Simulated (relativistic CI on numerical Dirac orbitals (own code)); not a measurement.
# Radial parameters of At⁵⁷⁺

These numbers are calculated, not measured: Dirac-Coulomb-Breit CI, KLI orbitals optimised for each configuration, a model potential for QED, unscaled Slater integrals (own radial code, finite nucleus).

Slater integrals F^k, G^k are unscaled and averaged over j, outside the closed core [Ne]; ζ comes from projecting the Hamiltonian with its Breit term on Σ l·s of the shell.

- 3s²3p⁶3d⁹4s: ζ(3d) = 417420, G^2(3d,4s) = 75254 cm⁻¹; <r>(3d) = 0.1469, <r^2>(3d) = 0.02505, <r>(4s) = 0.3166, <r^2>(4s) = 0.113 (bohr units).
- 3s²3p⁶3d⁹4p: ζ(3d) = 417470, F^2(3d,4p) = 228260, G^1(3d,4p) = 73096, G^3(3d,4p) = 74580, ζ(4p) = 1.1597e+06 cm⁻¹; <r>(3d) = 0.1469, <r^2>(3d) = 0.02505, <r>(4p) = 0.325, <r^2>(4p) = 0.12 (bohr units).
- 3s²3p⁶3d⁹4d: ζ(3d) = 417330, F^2(3d,4d) = 245310, F^4(3d,4d) = 126100, G^0(3d,4d) = 76284, G^2(3d,4d) = 99326, G^4(3d,4d) = 79076, ζ(4d) = 146490 cm⁻¹; <r>(3d) = 0.1469, <r^2>(3d) = 0.02507, <r>(4d) = 0.3196, <r^2>(4d) = 0.117 (bohr units).

Averages of the first 10 configurations, taken without configuration mixing, which lowers the lowest level and can move excited configurations by several eV; other configurations of the list can lie among them:

```
Configuration  Parity  States  Average energy above the lowest level (eV)
   3s²3p⁶3d¹⁰    even       1                                         0.3
  3s²3p⁶3d⁹4s    even      20                                      2286.9
  3s²3p⁶3d⁹4p     odd      60                                      2555.7
  3s²3p⁶3d⁹4d    even     100                                      2838.8
 3s²3p⁵3d¹⁰4s     odd      12                                      3038.2
  3s²3p⁶3d⁹4f     odd     140                                      3056.7
 3s²3p⁵3d¹⁰4p    even      36                                      3307.3
 3s²3p⁶3d⁸4s²    even      45                                      4618.8
 3s²3p⁵3d¹⁰4d     odd      60                                      3589.5
3s²3p⁶3d⁸4s4p     odd     540                                      4879.6
```

The calculation behind this took 1 s of wall time on one thread (processor not recorded).
